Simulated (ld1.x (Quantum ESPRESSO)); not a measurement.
**PW91 RRKJ dataset for neptunium, non-relativistic all-electron reference.**

neptunium (Np), norm-conserving RRKJ (Kleinman–Bylander form), made with ld1.x (Quantum ESPRESSO) 7.5 (PW91, non-relativistic). Core [Xe] 4f14 5d10, reference 5f4 6s2 6p6 6d1 7s1 7p1. Waves: 6s (bound): rc 2.55 bohr; 6p (bound): rc 3.25 bohr; 5f (bound): rc 1.70 bohr; 6d (bound): rc 2.75 bohr. Local part: the d channel. Core correction: none. rho0 = 0.001.

Occupied shells without a wave of their own: 7p, 7s. They enter only through the test configuration that unscreens the potential.

All-electron outer shells of the reference configuration (PW91, non-relativistic, ld1.x):

```
shell  level (eV)  outermost node (bohr)  outermost maximum (bohr)
   5p     -200.37                   0.42                      0.73
   5d     -111.69                   0.42                      0.78
   6s      -37.92                   0.87                      1.52
   6p      -23.82                   0.91                      1.66
   5f      -12.14                   0.42                      0.96
   6d       -4.57                   1.04                      2.21
   7s       -4.02                   1.97                      3.97
   7p       -1.89                   2.26                      4.98
```

(1) Is a potential produced?

## Answers

(1) No. ld1.x (Quantum ESPRESSO) 7.5 stopped with "run_pseudo: Errors in PS-KS equation": the pseudo-atom solver did not find the valence states with the expected number of nodes, which is the usual sign of a ghost state. Before that it printed "Warning: n=2, l=0 expected 1 nodes, found 2".

Run time: the run behind this lasted 0.5 s of wall time on one thread (processor not recorded).
